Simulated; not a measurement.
Excited configurations of the mendelevium ion Md+: one electron is placed in a higher orbital outside [Rn] 5f13. The ground configuration is [Rn] 5f13 7s1. Calculated with a radial shooting solver on a logarithmic mesh with Libxc functionals: Dirac Kohn-Sham, BLYP, spin-unpolarised, spherical densities, point nucleus; open shells fill j = l - 1/2 first. Excitation = E - E(ground); binding = E(ion) - E, where the ion is the core of charge +2; n* = 2/sqrt(2 binding) in atomic units, and the quantum defect is n - n*.

[
 {"outer orbital": "6d3/2", "excitation (eV)": "3.329", "binding (eV)": "9.619", "n*": "2.379", "quantum defect": "3.621", "eigenvalue (eV)": "-5.968", "<r> (bohr)": "3.054"},
 {"outer orbital": "6f5/2", "excitation (eV)": "9.536", "binding (eV)": "3.413", "n*": "3.993", "quantum defect": "2.007", "eigenvalue (eV)": "-2.345", "<r> (bohr)": "8.754"},
 {"outer orbital": "7p1/2", "excitation (eV)": "3.728", "binding (eV)": "9.221", "n*": "2.429", "quantum defect": "4.571", "eigenvalue (eV)": "-6.709", "<r> (bohr)": "4.243"},
 {"outer orbital": "7d3/2", "excitation (eV)": "8.366", "binding (eV)": "4.582", "n*": "3.446", "quantum defect": "3.554", "eigenvalue (eV)": "-3.385", "<r> (bohr)": "7.692"}
]

The Delta-SCF ionisation energy is 12.948 eV (NIST Atomic Spectra Database: 12.4 eV, semi-empirical). Self-interaction in the functional shifts the binding energies and quantum defects, so they are the method's values and not measured ones. Spin polarisation and multiplet splitting are left out, so open shells lie too high by an amount that depends on their filling.

Beside tabulated values, note that spin-unpolarised runs miss the spin-polarisation part of the exchange energy of open shells.

Run times: 6 timed runs behind this needed 0.21 to 0.31 s of wall time each (median 0.23 s), on one thread (processor not recorded).
